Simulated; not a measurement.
Total energies of Cu(AsH3)(CN) (CH3AsCuN) from the program at PBE-D4/def2-TZVPD, gas phase (1 Eh = 27.2114 eV = 2625.5 kJ/mol). The reference geometry is relaxed at B3LYP-D4/def2-SVP.

```xyz
7

Cu   -0.623    0.008    0.716
As    0.873   -0.029   -1.066
H     0.396    0.274   -2.470
H     1.634   -1.299   -1.381
H     2.056    0.914   -1.048
C    -1.802    0.052    2.171
N    -2.533    0.079    3.079
```

```tsv
state	geometry	energy (Eh)
charge 0 singlet	reference	-3970.41973
charge -1 doublet	reference	-3970.42449
free Cu atom (doublet)	–	-1640.24452
free As atom (quartet)	–	-2235.47048
free H atom (doublet)	–	-0.49962
free C atom (triplet)	–	-37.79605
free N atom (quartet)	–	-54.53224
```

Problem. Work out the vertical electron affinity, to the doublet.

Solution. E(charge 0 singlet) − E(charge -1 doublet) = -3970.41973 − (-3970.42449) = 0.00476 Eh = 0.13 eV.

Problem. What is the binding energy per atom against free atoms?

Solution. Atoms: 1 × (-1640.24452) + 1 × (-2235.47048) + 3 × (-0.49962) + 1 × (-37.79605) + 1 × (-54.53224) = -3969.54215 Eh. Binding: -3969.54215 − (-3970.41973) = 0.87758 Eh = 23.88 eV, or 3.41 eV for each of 7 atoms (no zero-point energy, no counterpoise term).

At PBE-D4/def2-TZVPD the highest occupied level of the charge -1 doublet lies above zero (up to 1.80 eV). By energy differences its removal costs 0.13 eV (vertical, to the charge 0 singlet, at PBE-D4/def2-TZVPD); a positive level beside a positive removal energy at the same level points to self-interaction error.

Timing: of two timed runs behind this (PBE-D4/def2-TZVPD single point; inputs of 7 atoms), the shorter took 2.1 s of wall time and the longer 12 s, on 4 threads of Arm Neoverse V2. Launch command: `dft run in.yaml --threads 4 --pin off --events-out ev --progress --plain --max-ram 3916MiB`. The hosts were shared, and the program was a development build.
